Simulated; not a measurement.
`C[NH][AlH][SiH3]` → `C[SiH](N)[AlH2]`  (isomerisation)

Isolated molecules relaxed with PBE0-D4/def2-TZVP; ΔE leaves out vibrations. CCSD(T)/CBS adds triple-zeta CCSD(T) − MP2 to the extrapolated MP2 energy (def2 sets, frozen cores). Functionals use def2-TZVPP. B3LYP here is the variant with VWN-RPA as its local correlation; programs differ in this. Each species was taken in one conformer, which may not be the lowest.

```json
{"level": "r2SCAN-D4", "ΔE (kcal/mol)": "-1.5"}
{"level": "B3LYP-D4", "ΔE (kcal/mol)": "-1.1"}
{"level": "B2PLYP", "ΔE (kcal/mol)": "-1.2"}
{"level": "B3LYP", "ΔE (kcal/mol)": "-0.7"}
{"level": "SCS-MP2/def2-TZVPP", "ΔE (kcal/mol)": "-1.6"}
{"level": "MP2/def2-QZVPP", "ΔE (kcal/mol)": "-3.1"}
{"level": "SCS-MP2/def2-QZVPP", "ΔE (kcal/mol)": "-2.2"}
{"level": "CCSD/CBS(def2)", "ΔE (kcal/mol)": "-2.6"}
```

Question: What does CCSD(T)/CBS give? (Best estimate.)

Answer: The calculation gave: -2.3 kcal/mol. The listed levels differ from it by 0.8, 1.2, 1.1, 1.6, 0.7, -0.8, 0.1, -0.3 kcal/mol.

Largest T1 diagnostic among the species: 0.013.

From PBE to PBE0 (25 % exact exchange), in def2-TZVPP and without D4, ΔE moves by −1.2 kcal/mol.

CCSD(T)/CBS has its own doubt, a few kJ/mol and more with outer-core shells, so smaller differences from it don't rank the levels.

Wall-clock times of runs on species here (12 atoms): PBE0-D4/def2-TZVPP single point (2 runs), 3 to 3.6 s each; r2SCAN-D4/def2-TZVPP single point (2 runs), 3.5 to 5.5 s each; PBE0-D4/def2-TZVP relaxation (2 runs), 68 to 94 s each; PBE0-D4/def2-TZVP vibrational analysis, 2.3 min. They ran on 4 threads of Arm Neoverse V1 or Intel Xeon Platinum 8375C. The hosts were shared with other jobs. The program was a development build.
